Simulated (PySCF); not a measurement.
An unknown gives this computed stick spectrum. Method: PySCF, TDDFT PBE0/def2-SVPD, vertical, gas phase, core orbitals frozen in the response. Geometries: PBE0-D3(BJ)/def2-SVP, one conformer each.

```
state  λ (nm)       f
   S1   198.7  0.0095
   S2   193.5   0.040
   S3   189.1   0.015
   S4   177.0  0.0082
   S5   174.5   0.123
   S6   169.2   0.028
   S7   166.7   0.026
   S8   164.8   0.015
   S9   163.5   0.042
  S10   162.5   0.069
```

Orbital energies (eV): HOMO-3 -9.20, HOMO-2 -8.76, HOMO-1 -8.25, HOMO -7.34, LUMO 0.01, LUMO+1 0.28, LUMO+2 0.40.

Problem. Which structure fits? All have the formula C3H13OPSi2.
A. `CCC[Si@H](P)O[SiH3]`
B. `CC[Si@@](OC)([SiH3])P`
C. `CO[Si@@](C)(P)[SiH2]C`

Solution. A. Its S1, at 6.24 eV, is the highest among the candidates; the nearest of the others has S1 at 5.80 eV. S1 is HOMO→LUMO (53%), HOMO→LUMO+2 (32%), HOMO→LUMO+1 (10%). Löwdin shares by element: HOMO phosphorus 58%, silicon 11% or more, oxygen 10%, hydrogen 6% or more; LUMO silicon 41%, oxygen 11%, hydrogen 9% or more (atoms not listed hold the other 39%). At the same level the other candidates give, for their lowest levels:
- `CO[Si@@](C)(P)[SiH2]C`: 215 nm (f 0.080); 204 nm (f 0.046); 200 nm (f 0.034); 193 nm (f 0.068); 191 nm (f 0.122); T1 4.95 eV; HOMO -6.90, LUMO -0.09 eV
- `CC[Si@@]([SiH3])(P)OC`: 214 nm (f 0.047); 203 nm (f 0.066); 197 nm (f 0.016); 194 nm (f 0.113); 189 nm (f 0.090); T1 5.00 eV; HOMO -7.04, LUMO -0.13 eV

Conformer computed: `[CH3:1][CH2:2][CH2:3][Si@H:4]([PH2:5])[O:6][SiH3:7]`: C1–C2–C3–Si4 -179°, C2–C3–Si4–P5 -58°, C3–Si4–O6–Si7 102°, H–P5–Si4–C3 -167°, H–P5–Si4–C3 -72°.
Triplets come from the Tamm–Dancoff approximation.

Time and hardware: 3 timed runs behind this (TDDFT PBE0/def2-SVPD; inputs of 20 atoms) needed 4.6 to 8.3 min of wall time each, on one thread of AMD EPYC or Arm Neoverse V1. The hosts were shared with other jobs.
